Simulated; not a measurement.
Task: Ionisation of the dubnium ion Db+, [Rn] 5f14 6d2 7s2, to [Rn] 5f14 6d2 7s1 as the strength of local exchange is varied. Calculated with a radial shooting solver on a logarithmic mesh with Libxc functionals: Dirac Kohn-Sham, Slater X-alpha exchange (alpha = 2/3 is LDA exchange), no correlation, spin-unpolarised, spherical densities, finite nucleus; open shells fill j = l - 1/2 first; Fermi nuclear charge, rms radius 5.96 fm (estimated from 0.836 A^(1/3) + 0.57 fm).

| alpha | E(Db+) (hartree) | exchange (hartree) | IE (eV) | -e of the level emptied (eV) | <r> of it (bohr) |
|---|---|---|---|---|---|
| 0.562 | -39596.6032 | -492.9603 | 15.103 | 11.536 (7s1/2) | 3.001 |
| 0.667 | -39688.8172 | -586.4948 | 15.970 | 12.356 (7s1/2) | 2.942 |
| 0.68 | -39700.2499 | -598.1066 | 16.080 | 12.459 (7s1/2) | 2.935 |
| 0.761 | -39771.5620 | -670.6121 | 16.769 | 13.115 (7s1/2) | 2.891 |
| 0.807 | -39812.1200 | -711.9071 | 17.167 | 13.496 (7s1/2) | 2.866 |
| 0.839 | -39840.3597 | -740.6849 | 17.447 | 13.764 (7s1/2) | 2.850 |
| 0.997 | -39980.1000 | -883.3864 | 18.861 | 15.126 (7s1/2) | 2.769 |
| ? | -39850.9550 | -751.4873 | 17.552 | 13.865 (7s1/2) | 2.843 |

Which alpha was used in the last row?

Result: alpha = 0.851. NIST Atomic Spectra Database: 14 +/- 1.6 eV (theoretical). The central value is not met in this range of alpha. Spin polarisation and multiplet splitting are left out, so open shells lie too high by an amount that depends on their filling.

Beside tabulated values, note that spin-unpolarised runs miss the spin-polarisation part of the exchange energy of open shells.

Run times: 16 timed runs behind this took 0.25 to 0.28 s of wall time each (median 0.27 s), on one thread (processor not recorded).
